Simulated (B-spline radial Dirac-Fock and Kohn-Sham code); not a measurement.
## Subshell cross sections of Fm⁵⁺, photon energy 137 eV

System: the Fm⁵⁺ ion, 1s2 2s2 2p6 3s2 3p6 3d10 4s2 4p6 4d10 4f14 5s2 5p6 5d10 5f9 6s2 6p6.

Input of the calculation (task.json; shells as n, l, electrons):

```json
{"items": [{
  "Z": 100,
  "q": 5,
  "cfg": [[1, 0, 2], [2, 0, 2], [2, 1, 6], [3, 0, 2], [3, 1, 6], [3, 2, 10], [4, 0, 2], [4, 1, 6], [4, 2, 10], [4, 3, 14], [5, 0, 2], [5, 1, 6], [5, 2, 10], [5, 3, 9], [6, 0, 2], [6, 1, 6]],
  "A": 257,
  "rrms": 5.8852,
  "do": ["binding", "quiet", "photo", "scan"],
  "hv": [25.1, 28.0, 30.6, 32.9, 38.6, 49.4, 137.0, 460.0, 761.0, 844.0, 911.0, 1530.0, 1760.0, 1880.0, 2790.0, 3550.0, 4180.0, 4500.0, 5630.0, 9350.0, 12300.0, 14500.0, 93900.0, 124000.0]
}]}
```

Command: `python xray_run.py task.json out`

These are calculated numbers from an atomic code on a B-spline grid; the model is independent-particle photoionisation in a Dirac-Hartree-Slater potential with a Latter tail, all multipoles, thresholds from Dirac-Fock ΔSCF. The asymmetry parameter β is from the dipole term alone. Kinetic energies are from the vacuum level. Open shells are spread statistically over j, without multiplet splitting.

| subshell | electrons | binding (eV) | kinetic (eV) | σ (kb) | β |
| --- | --- | --- | --- | --- | --- |
| 5f5/2 | 3.86 | 77.21 | 59.79 | 3090 | 0.52 |
| 5f7/2 | 5.14 | 74.90 | 62.10 | ? | ? |
| 6s | 2 | 132.7 | 4.27 | 81.5 | -0.80 |
| 6p1/2 | 2 | 103.4 | 33.58 | 269 | 1.64 |
| 6p3/2 | 4 | 84.59 | 52.41 | 215 | -0.07 |

**Question.** What are σ and β for 5f7/2?

**Answer.** σ = 3630 kb, the largest of all subshells and 50 % of the total, and β = 0.58.

At such low photon energies correlation between channels can change these cross sections by tens of per cent.

Run: 13 s of CPU time on 1 thread of AMD EPYC 7571 (shared host), peak memory 0.45 GiB.
